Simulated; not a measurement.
Reaction (redistribution): `C/C([SiH3])=N\[SiH3]` + `C[O][InH2]` → `[SiH3][O][InH2]` + `C/N=C(\C)[SiH3]`

Computed with an electronic-structure code on PBE0-D4/def2-TZVP structures; ΔE is electronic, products minus reactants. CCSD(T)/CBS is the MP2 limit (def2-TZVPP, def2-QZVPP) plus CCSD(T) − MP2 in def2-TZVPP, frozen cores. Double bonds are as drawn, so ΔE can hold a change between cis and trans. Functionals use def2-TZVPP. def2 core potentials past Kr. For In outer-core shells are correlated without core-valence functions, which leaves a few kJ/mol of doubt a bond.

`C/C([SiH3])=N\[SiH3]`:

Z-matrix (Å, degrees):
```
C
C 1 1.500
H 1 1.095 2 109.9
H 1 1.095 2 109.9 3 -116.4
H 1 1.091 2 112.3 3 121.8
Si 2 1.911 1 120.1 3 57.8
N 2 1.266 1 126.4 3 -121.9
H 6 1.484 2 108.4 1 -117.2
H 6 1.490 2 111.8 1 2.9
H 6 1.484 2 108.5 1 123.4
Si 7 1.733 2 134.1 1 0.1
H 11 1.484 7 106.7 2 -121.4
H 11 1.495 7 117.2 2 -0.1
H 11 1.484 7 106.7 2 121.3
```

`C[O][InH2]`:

```xyz
8

C    -1.103   -0.658    0.101
O    -0.530    0.616    0.131
In    1.411    0.961   -0.119
H    -1.613   -0.870    1.050
H    -0.376   -1.467   -0.068
H    -1.854   -0.721   -0.697
H     2.295   -0.484   -0.373
H     1.770    2.623   -0.024
```

`[SiH3][O][InH2]`:

Z-matrix (Å, degrees):
```
Si
O 1 1.622
H 1 1.490 2 110.7
H 1 1.496 2 111.8 3 120.0
H 1 1.490 2 110.8 3 -119.9
In 2 1.992 1 138.5 3 -120.0
H 6 1.702 2 110.2 1 180.0
H 6 1.706 2 112.5 1 -0.0
```

`C/N=C(\C)[SiH3]`:

Z-matrix (Å, degrees):
```
C
N 1 1.447
H 1 1.097 2 111.6
H 1 1.090 2 109.4 3 119.8
H 1 1.097 2 111.9 3 -120.0
C 2 1.273 1 118.7 3 61.8
Si 6 1.887 2 116.0 1 -180.0
C 6 1.506 2 124.5 1 0.0
H 7 1.490 6 109.2 2 -121.8
H 7 1.490 6 109.2 2 121.5
H 7 1.480 6 110.6 2 -0.1
H 8 1.095 6 110.7 2 60.0
H 8 1.095 6 110.7 2 -58.5
H 8 1.091 6 112.1 2 -179.3
```

```json
{"level": "PBE-D4", "ΔE (kJ/mol)": "-96.9"}
{"level": "B2PLYP", "ΔE (kJ/mol)": "-111.1"}
```

(1) What does CCSD(T)/CBS give? (Best estimate.)

Largest T1 diagnostic among the species: 0.017.

Answers

(1) Computed: -116.5 kJ/mol. The listed levels differ from it by 19.6, 5.4 kJ/mol.

From PBE to PBE0 (25 % exact exchange), in def2-TZVPP and without D4, ΔE moves by −8.8 kJ/mol.

CCSD(T)/CBS has its own doubt, a few kJ/mol and more with outer-core shells, so smaller differences from it don't rank the levels.

Wall-clock times of runs on species here (8 to 14 atoms): PBE-D4/def2-TZVPP single point (4 runs), 1.3 to 3.1 s each; PBE0-D4/def2-TZVPP single point (4 runs), 1.4 to 3.9 s each; MP2/def2-QZVPP single point (4 runs), 7.5 to 43 s each; PBE0-D4/def2-TZVP relaxation (4 runs), 12 to 81 s each; PBE0-D4/def2-TZVP vibrational analysis (2 runs), 48 s to 1.8 min each; CCSD(T)/def2-TZVPP single point (4 runs), 37 s to 4.8 min each. They ran on 2 to 4 threads of various Arm Neoverse and Intel Xeon processors (where recorded). Some hosts were shared, and the program was a development build.
